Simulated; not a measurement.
**Telling isomers of ClH2O2Sn− apart by their spectra**

These gas-phase data were calculated for one isomer of ClH2O2Sn− at r2SCAN-D4/def2-SVPD (harmonic, unscaled wavenumbers; equilibrium rotational constants with average atomic masses):

```
rotational constants            : 3.901, 1.945, 1.795 GHz
all wavenumbers above 1500 cm⁻¹ : 3818, 3809
```

Candidates:

(1) `[O-][Sn@H]([OH])[Cl]`, a singlet
(2) `[OH][Sn-]([OH])[Cl]`, a singlet

Task: Which structure fits?

Result: Candidate (2). No mode falls between 1650 and 2000 cm⁻¹, where the Sn–H stretch of (1) would stand.

The same quantities for all candidates:

```
     rotational constants (GHz)  wavenumbers above 1500 cm⁻¹  E above the lowest, r2SCAN-D4/def2-SVPD (kcal/mol)
(1)          4.52, 2.164, 1.684                   3828, 1815                                                50.2
(2)         3.901, 1.945, 1.795                   3818, 3809                                                 0.0
```

Each candidate is one conformer. Atoms past krypton carry core potentials. Programs: an electronic-structure code.

Run times: 4 timed runs behind this (inputs of 6 atoms) needed 17 to 94 s of wall time each, on 2 threads of Arm Neoverse V1. Launch command: `dft run input.yaml --threads 2 --pin off --max-ram 4350MiB --events-out events.jsonl --progress --plain --runs-dir runs`. The hosts were shared, so the times are rough. The program was a development build.
